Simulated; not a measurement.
## Isomers

Structures of C2H4FSi (charge +1), singlet, relaxed at PBE0-D4/def2-TZVP (vibrations not checked; lower isomers may exist, and structures with a doubtful reference or unclear bonds are left out). Computed with an electronic-structure code (basis: def2-TZVPP); correlated methods freeze the cores. B3LYP uses VWN-RPA correlation.

(1) Rank them by CCSD(T) energy, lowest first, and give each one's height above the lowest. Links in brackets join atoms within 1.22 times the sum of their covalent radii (1.1 for two metals). (To be estimated.)
A.
C₂H₄FSi ([CH2][Si]([CH2])[F]), total charge +1
```
8
angstrom
C -0.2930 1.4242 -0.3229
Si -0.4036 -0.3222 -0.4848
C 0.5893 -1.1878 0.6784
F -1.2891 -1.0284 -1.5468
H -0.8152 2.1602 -0.9293
H 0.3559 1.8242 0.4533
H 0.6798 -2.2675 0.7687
H 1.1760 -0.6027 1.3834
```
B.
C₂H₄FSi ([CH2][CH][SiH][F]), total charge +1
```
8
angstrom
C -0.3362 1.2749 0.0997
C 0.4090 0.3123 -0.4744
Si 0.1045 -1.3222 0.1448
F 0.8680 -2.5514 -0.3985
H -0.2400 2.3163 -0.1959
H -1.0664 1.0709 0.8803
H 1.1349 0.5262 -1.2525
H -0.8737 -1.6270 1.1964
```
C.
C₂H₄FSi ([F][C][CH][SiH3]), total charge +1
```
8
angstrom
C -0.0814 -0.9539 0.1871
C 0.9183 -0.7981 0.8945
F 1.9001 -0.5109 1.5627
Si -0.4819 0.9030 -0.4759
H 0.5664 1.7460 0.1315
H -0.3592 0.7128 -1.9320
H -1.8360 1.1083 0.0679
H -0.7287 -1.7611 -0.1313
```
D.
C₂H₄FSi ([CH3][C]([F])[SiH]), total charge +1
```
8
angstrom
C -0.1102 0.8686 -0.3256
C 0.3881 -0.3177 0.3517
F 1.6633 -0.4792 0.3025
Si -0.6737 -1.5714 1.2905
H 0.2520 1.7427 0.2397
H 0.3292 0.9409 -1.3276
H -1.1998 0.9043 -0.3717
H -0.6488 -2.0883 -0.1595
```

(2) Do PBE-D4, r2SCAN-D4, PBE0-D4, B3LYP-D4, wB97M-V, HF, MP2 give the same order? (Judge from chemistry; the calculation decides.)

No T1 diagnostic of these runs exceeds 0.027. The T1 diagnostic is large here, which may signal multireference character or strong orbital relaxation, so CCSD(T) is less sure. The restricted Hartree–Fock reference is unstable towards an unrestricted one at one or more of these structures. The program raised a doubt about the electronic state. A large double-excitation amplitude points to some diradical character; no triplet was computed.

For scale, one of the runs: CCSD(T)/def2-TZVPP, 191 basis functions, launched by `dft run in.yaml --threads 2 --pin off --events-out ev --progress --plain --max-ram 4352MiB`. The run took 55 s on 2 CPU threads of an Arm Neoverse V1 (shared host), with 2.1 GiB of host memory at its peak.

Answers

(1) Computed: B (0.00 kcal/mol), A (39.09 kcal/mol), D (77.51 kcal/mol), C (85.29 kcal/mol). Heights count from the lowest.

(2) Computed: All do.
